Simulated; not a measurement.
The numbers below are computed, except where a source is named.
Species: Fm0.25+. Configuration: [Rn] 5f9.75 6d2 7s2 (fractional occupations, a model configuration).

Level of theory: scalar-relativistic Kohn-Sham, PBE, spin-unpolarised, spherical densities, point nucleus (a radial shooting solver on a logarithmic mesh with Libxc functionals).

Energy parts (hartree):
total: -34732.9050
kinetic: 42690.0946
electron-nucleus: -89587.9804
Hartree: 12715.0718
exchange-correlation: -550.0909

Orbitals (lengths in bohr, moments of r in powers of bohr; <r^-3> diverges for s and p1/2):
orbital,occ.,eigenvalue (hartree),<r^2>,<r^-3>,<1/r>
1s,2,-5255.462,0.0002038,-,145.0
2s,2,-1015.891,0.003013,-,34.17
2p,6,-814.3151,0.002845,68440,26.91
3s,2,-263.5071,0.01936,-,12.46
3p,6,-208.6871,0.02161,17170,10.45
3d,10,-167.6396,0.01815,1750,9.592
4s,2,-70.65857,0.08780,-,5.454
4p,6,-52.84403,0.1054,4717,4.666
4d,10,-37.20437,0.1139,445.4,4.208
4f,14,-21.39058,0.1077,102.8,3.870
5s,2,-16.63565,0.3575,-,2.525
5p,6,-10.92333,0.4625,1222,2.140
5d,10,-5.55179,0.6198,97.56,1.803
5f,9.75,-0.63402,1.285,12.65,1.279
6s,2,-2.60596,1.673,-,1.089
6p,6,-1.23040,2.661,198.1,0.8435
6d,2,-0.16166,8.572,6.101,0.4861
7s,2,-0.25598,12.77,-,0.3727

The highest occupied level is 6d at -4.399 eV. The density falls to 0.001 e/bohr^3 at r = 4.96 bohr. Summed over all electrons, <r^2> = 88.04 bohr^2, which gives a Langevin (diamagnetic) susceptibility term of -69.7 x 10^-6 cm^3/mol.

The calculation behind this needed 0.23 s on one thread (processor not recorded).
